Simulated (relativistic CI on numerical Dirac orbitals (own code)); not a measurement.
**What each ingredient does to the levels of Lv XLVII**

Base calculation: Dirac-Coulomb-Breit CI, separate exchange-only KLI orbitals for each configuration, model QED (radiative potential, 1s self-energy scaled to tabulated hydrogen-like ionisation energies up to Z = 110 and extrapolated), unscaled Slater integrals.

Configurations in the expansion (outside the closed core [Kr] 4d10 4f14): 5s²5p⁶5d², 5s²5p⁶5d5f, 5s²5p⁵5d³, 5s²5p⁶5d5g, 5s²5p⁶5d6s, 5s²5p⁵5d²5f, 5s5p⁶5d³, 5s²5p⁶5f6s, 5s²5p⁵5d²5g, 5s²5p⁶5d6p, 5s5p⁶5d²5f, 5s²5p⁶5f5g, 5s²5p⁶5d6d, 5s²5p⁵5d²6s, 5s5p⁶5d²5g, 5s²5p⁶5d6f, 5s²5p⁵5d²6p, 5s²5p⁶5d7s, 5s²5p⁶5d6g, 5s²5p⁶5d7p, 5s5p⁶5d5f6s, 5s²5p⁶5f², 5s²5p⁵5f³, 5s²5p⁶5g², 5s²5p⁵5f5g², 5s²5p⁶6s², 5s²5p⁵5f6s², 5p⁶5d⁴, 5p⁵5d⁵, 5p⁵5d⁴5f, 5s²5p⁶5g6s, 5s²5p⁵5f5g6s. Double excitations out of closed p, d and f shells are left out; levels of such configurations are missing from the list, as are those of other unlisted configurations, and high levels can miss mixing partners. These lack a partner that the ground configuration has and come out too high: 5s²5p⁵5d²5g, 5s5p⁶5d²5f, 5s²5p⁵5d²6s, 5s5p⁶5d²5g, 5s²5p⁵5d²6p.

The lowest level and the first level of each name with at least 55 % of one term (blank where a level has no safe partner in the second run):

```
          Level  Base (cm⁻¹)  Shift (cm⁻¹)
  5s²5p⁶5d² ³F2            0             0
  5s²5p⁶5d² ³P0        65893          -323
  5s²5p⁶5d² ³F3       402629         +5686
  5s²5p⁶5d² ³P1       441619         +5305
  5s²5p⁶5d² ¹G4       443607         +6097
  5s²5p⁶5d² ³F4       828443        +11452
  5s²5p⁶5d² ¹S0       921213        +10713
5s²5p⁶5d5f ³H°4      2231889        +10065
 5s²5p⁵5d³ ³P°1      2293338        +13823
 5s²5p⁵5d³ ³I°7      2300076        +15381
```

At this charge energies of transitions that change n are usually good to better than 1 %, and those within a shell (Δn = 0) to a few per cent.

(1) One thing was changed in a second run, which moved the levels as shown. Which?
A. configuration mixing switched off
B. Breit term removed
C. QED terms removed
D. valence Slater integrals scaled by 0.9
E. only the first configuration

## Answers

(1) B. Breit term removed. The Breit term mainly narrows fine-structure intervals, so removing it widens them.

LS names give the leading component of a level, which can be under half, so a name can repeat, a term be missing and a line seem to break the LS rules.

Cost: of two timed runs behind this, the shorter took 12 s of wall time and the longer 15 s, on one thread of Intel Xeon Platinum 8488C (Sapphire Rapids). The hosts were shared with other jobs.
